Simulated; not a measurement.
All-electron atom: the molybdenum ion Mo3+ in [Kr] 4d(up 1.75, down 1.25) (fractional occupations, a model configuration). Method: scalar-relativistic Kohn-Sham, PBE, spin-polarised, spherical densities, point nucleus; computed with a radial shooting solver on a logarithmic mesh with Libxc functionals.

Radial electron density D(r) = 4 pi r^2 rho(r):

r (bohr)  D(r) (e/bohr)   spin D(r)
0.003055          5.858  -0.0000292
0.0035            7.310  -0.0000364
0.004009          9.073  -0.0000451
0.004557          11.05  -0.0000549
0.005221          13.54  -0.0000672
0.005981          16.46  -0.0000815
0.006798          19.61  -0.0000969
0.007788          23.38   -0.000115
0.008923          27.54   -0.000136
0.01022           32.01   -0.000158
0.01162           36.36   -0.000180
0.01331           40.93   -0.000203
0.01525           45.18   -0.000227
0.01747           48.81   -0.000250
0.01986           51.35   -0.000272
0.02275           52.87   -0.000296
0.02607           53.03   -0.000323
0.02986           51.88   -0.000355
0.03394           49.91   -0.000390
0.03889           47.47   -0.000425
0.04455           45.53   -0.000431
0.05063           44.96   -0.000355
0.05801           46.39  -0.0000690
0.06646           50.07    0.000639
0.07614           55.40     0.00211
0.08654           60.67     0.00461
0.09915           64.75     0.00899
0.1136            65.55      0.0157
0.1301            62.28      0.0252
0.1479            56.14      0.0366
0.1695            48.53      0.0505
0.1942            42.69      0.0644
0.2207            40.83      0.0750
0.2528            42.95      0.0803
0.2896            47.20      0.0765
0.3318            50.03      0.0624
0.3771            48.71      0.0415
0.4321            42.34      0.0172
0.495             32.61    0.000181
0.5672            22.75     0.00125
0.6446            15.88      0.0267
0.7385            12.16      0.0828
0.8461            11.30       0.164
0.9694            11.45       0.252
1.102             11.10       0.323
1.262             9.624       0.363
1.446             7.337       0.357
1.644             5.067       0.312
1.883             3.058       0.240
2.157             1.666       0.162
2.472            0.8288      0.0956
2.809            0.3953      0.0513
3.218            0.1621      0.0228
3.687           0.05762     0.00839
4.224           0.01699     0.00248
4.801          0.004357    0.000620
5.501         0.0007876    0.000107

D(r) has 4 maxima, at r = 0.0246, 0.109, 0.340, 0.977 bohr, and minima at 0.0498, 0.219, 0.853 bohr, inside which lie 2.04, 11.06, 29.38 electrons.

The run behind this needed 0.25 s on one thread (processor not recorded).
